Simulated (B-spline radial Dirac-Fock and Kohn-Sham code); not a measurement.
Core and valence levels of Bk⁵⁺

System: Bk⁵⁺ in the configuration [Rn] 5f6, inside a Watson sphere of charge -5 and radius 3 Å (a model of the Madelung potential; inside it an electron's potential energy is raised by 24.0 eV); nuclear rms radius 5.8153 fm (A = 247).

The run's input, task.json:

```json
{"items": [{
  "Z": 97,
  "q": 5,
  "cfg": [[1, 0, 2], [2, 0, 2], [2, 1, 6], [3, 0, 2], [3, 1, 6], [3, 2, 10], [4, 0, 2], [4, 1, 6], [4, 2, 10], [4, 3, 14], [5, 0, 2], [5, 1, 6], [5, 2, 10], [5, 3, 6], [6, 0, 2], [6, 1, 6]],
  "A": 247,
  "rrms": 5.8153,
  "watson": [-5, 3.0],
  "do": ["binding"]
}]}
```

Run with: `python xray_run.py task.json out`

Calculated with an atomic code on a B-spline grid, using Dirac-Fock energy differences between relaxed states, corrected for Breit and QED terms. The model has no electron correlation. Energies are counted from the vacuum level.

All terms are in eV, carry their sign (relaxation lowers the binding energy) and add up to the binding energy; ⟨r⟩ is the mean radius of the orbital in the initial state.

```csv
subshell,−ε (Koopmans),relaxation,Gaunt,retardation,self-energy,vacuum polarisation,binding energy,⟨r⟩ (bohr)
K,132595.9,-108.52,-640.80,62.37,-424.87,115.01,131599.1,0.013
L1,25508.6,-64.41,-80.19,6.37,-72.10,19.00,25317.2,0.052
L2,24619.6,-70.67,-134.55,12.23,-8.29,2.71,24421.1,0.042
L3,19618.4,-63.44,-82.71,20.32,-6.70,-0.55,19485.3,0.053
M1,6669.4,-36.24,-16.24,1.32,-16.95,4.49,6605.8,0.136
M2,6264.1,-38.00,-27.07,1.97,-2.40,0.71,6199.3,0.127
M3,5084.8,-34.02,-16.11,4.18,-1.81,-0.17,5036.9,0.147
M4,4454.8,-37.95,-12.03,1.20,1.03,-0.20,4406.9,0.126
M5,4224.8,-36.68,-8.47,1.31,0.46,-0.18,4181.2,0.132
N1,1830.2,-16.69,-3.83,0.31,-4.60,1.23,1806.6,0.293
N2,1643.1,-16.92,-6.49,0.44,-0.56,0.18,1619.8,0.291
N3,1323.7,-14.85,-3.45,1.02,-0.41,-0.06,1305.9,0.327
N4,1027.7,-15.26,-2.03,0.16,0.32,-0.06,1010.8,0.322
N5,969.8,-14.66,-1.17,0.20,0.18,-0.06,954.2,0.333
N6,579.5,-15.74,0.02,-0.11,0.29,-0.05,563.9,0.318
N7,564.0,-15.42,0.42,-0.10,0.24,-0.05,549.0,0.324
O1,463.5,-6.36,-0.86,0.06,-1.18,0.32,455.5,0.605
O2,385.4,-6.09,-1.44,0.08,-0.11,0.04,377.9,0.625
O3,305.3,-5.04,-0.67,0.23,-0.07,-0.02,299.7,0.700
O4,187.3,-4.35,-0.25,0.01,0.10,-0.02,182.8,0.770
O5,175.0,-4.06,-0.07,0.02,0.06,-0.02,170.9,0.797
"O6,7",48.71,-2.28,0.16,-0.03,0.05,-0.01,46.61,1.075
P1,101.0,-1.07,-0.17,0.01,-0.26,0.07,99.59,1.296
P2,73.85,-0.94,-0.26,0.01,-0.02,0.01,72.65,1.402
P3,57.73,-0.63,-0.11,0.04,0.00,-0.01,57.02,1.589
```

For the deepest level, K (1s), the Breit terms make up -0.440 % of the binding energy, QED -0.235 % and orbital relaxation -0.082 %.

Spin-orbit splittings: 2p 4935.8 eV, 3p 1162.4 eV, 3d 225.6 eV, 4p 313.9 eV, 4d 56.61 eV, 4f 14.89 eV, 5p 78.21 eV, 5d 11.92 eV.
